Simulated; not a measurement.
Neutral phosphorus, 15 electrons, occupied as [Ne] 3s2 3p3. Calculated with a radial shooting solver on a logarithmic mesh with Libxc functionals: Dirac Kohn-Sham, PBEsol, spin-unpolarised, spherical densities, finite nucleus; open shells are shared between the two j in proportion to 2j + 1; Fermi nuclear charge, rms radius 3.1889 fm.

Normalised radial functions P(r) = r R(r) (large component), r in bohr:

```
   r/bohr * 3s1/2, o 3p1/2 (the largest magnitude, 0.789, reaches the edge; | marks zero, & curves that meet)
 0.009035                             o *
  0.01158                             o  *
  0.01484                             o   *
  0.01901                             o   *
  0.02436                             o    *
  0.03122                             |o    *
  0.04001                             |o     *
  0.05127                             | o    *
   0.0657                             | o    *
  0.08419                             |   o*
   0.1079                             |  * o
   0.1383                             *      o
   0.1772                         *   |       o
    0.227                    *        |         o
   0.2909                 *           |         o
   0.3728                *            |        o
   0.4777                   *         |     o
   0.6122                          *  |o
   0.7845                       o     |       *
    1.005                o            |                 *
    1.288          o                  |                        *
    1.651      o                      |                          *
    2.116      o                      |                      *
    2.711          o                  |               *
    3.474                o            |        *
    4.452                     o       |   *
    5.705                         o   |*
    7.311                            o*
```

3s1/2: eigenvalue -13.917 eV, 2 radial nodes at r = 0.138, 0.655 bohr, <r> = 1.90 bohr, 90 % of the charge inside 2.89 bohr. 3p1/2: eigenvalue -5.515 eV, 1 radial node at r = 0.639 bohr, <r> = 2.36 bohr, 90 % of the charge inside 3.75 bohr.

Timing: the run behind this took 0.08 s of wall time on one thread (processor not recorded).
